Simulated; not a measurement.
Ligand exchange: GeH3(CH3) + I2 → GeH3I + CH3I

Gas-phase species: GeH3(CH3) (methyl germane), singlet; I2 (iodine), singlet; GeH3I `[GeH3][I]`, singlet; CH3I `CI`, singlet. The partners trade CH3 for I: Ge–CH3 and I–I bonds give way to Ge–I and I–CH3.

Shapes, held fixed at every level: PBE0-D4/def2-TZVP. Programs: an electronic-structure code. The zero-point and thermal change to 298 K, harmonic and unscaled (PBE0-D4/def2-TZVP), is +0.6 kJ/mol.

Problem. Estimate ΔH(298 K) of this reaction.

Solution. The highest level, CCSD(T)/def2-TZVPP, gives ΔH(298 K) = -52.4 kJ/mol; the levels span -52.4 to -40.8. The column of differences is taken from that level and isn't an error. No measured value is set beside it here. For atoms past krypton def2 sets carry core potentials with scalar relativity. Relativity is left out for Ge. Outer-core shells of Ge, I are correlated, in sets that cover them unevenly. Core time is wall time times threads, on shared x86 and Arm servers, and rough.

| level | kind | ΔH(298 K) (kJ/mol) | less CCSD(T)/def2-TZVPP | core time (sum over the molecules) |
| --- | --- | --- | --- | --- |
| SPW92/def2-TZVPP | LDA | -40.9 | +11.5 | 7.6 s |
| PBE-D4/def2-TZVPP | GGA | -41.1 | +11.3 | 14 s |
| B3LYP-D4/def2-TZVPP | global hybrid | -40.8 | +11.6 | 21 s |
| r2SCAN0-D4/def2-TZVPP | global hybrid | -49.4 | +3.0 | 26 s |
| wB97M-V/def2-TZVPP | range-separated hybrid | -46.1 | +6.3 | 51 s |
| wB97X-V/def2-TZVPP | range-separated hybrid | -47.1 | +5.3 | 44 s |
| CCSD/def2-TZVPP | coupled cluster or CI | -52.4 | 0.0 | – |
| CCSD(T)/def2-TZVPP | coupled cluster or CI | -52.4 | 0.0 | – |

Time and hardware: 32 timed runs behind this (inputs of 2 to 8 atoms) needed 0.3 to 84 s of wall time each (median 1.9 s), on 2 to 4 threads of various Arm Neoverse and Intel Xeon processors (where recorded). For example: PBE-D4/def2-TZVPP single point (4 runs), 0.65 to 2.6 s each; PBE0-D4/def2-TZVP vibrational analysis (4 runs), 3.5 to 84 s each. This isn't a like-for-like benchmark. Some hosts were shared, and the program was a development build.
